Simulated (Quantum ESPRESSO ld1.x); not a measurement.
All-electron atom: Ac in [Rn] 7s2 7f1 (not the ground configuration). Method: scalar-relativistic Kohn-Sham, LDA (Slater exchange, Perdew-Wang correlation), spin-polarised, spherical densities, point nucleus; open shells are filled with parallel spins first; computed with ld1.x of Quantum ESPRESSO 7.5.

Normalised radial functions P(r) = r R(r), r in bohr:

```
   r/bohr * 6s down, o 7s down, + 7f up (the largest magnitude, 0.931, reaches the edge; | marks zero, & curves that meet)
 0.001208                             +o*
 0.001767                             +o*
 0.002558                             +o *
  0.00374                             +o *
 0.005469                             +o  *
 0.007997                             +o *
  0.01169                             +o*
   0.0171                             &
  0.02501                          * o+
  0.03657                        *  o +
  0.05294                          * o+
  0.07741                             +o *
   0.1132                             +  o    *
   0.1655                             o&
    0.242                   *     o   |+
   0.3539                          * o|+
   0.5176                             +    o        *
   0.7568                            +| o    *
    1.096          *          o     + |
    1.602  *                    o    +|
    2.343               *             +        o
    3.426                          *  |+               o
     5.01                             *  +        o
    7.326                             *   &
    10.71                             &    +
    15.66                             &+
    22.68                         +   &
    33.16                       +     &
    48.49                            +&
    70.91                             &
```

6s down: eigenvalue -46.607 eV, 5 radial nodes at r = 0.0163, 0.0666, 0.171, 0.379, 0.835 bohr, <r> = 1.59 bohr, 90 % of the charge inside 2.26 bohr. 7s down: eigenvalue -8.160 eV, 6 radial nodes at r = 0.0163, 0.0666, 0.171, 0.377, 0.811, 1.88 bohr, <r> = 3.92 bohr, 90 % of the charge inside 5.60 bohr. 7f up: eigenvalue -0.388 eV, 3 radial nodes at r = 0.472, 2.68, 17.4 bohr, <r> = 27.0 bohr, 90 % of the charge inside 38.0 bohr.

The calculation behind this needed 1.2 s on one thread of Intel Xeon at 2.6 GHz. The host was shared with other jobs, which can slow a run.
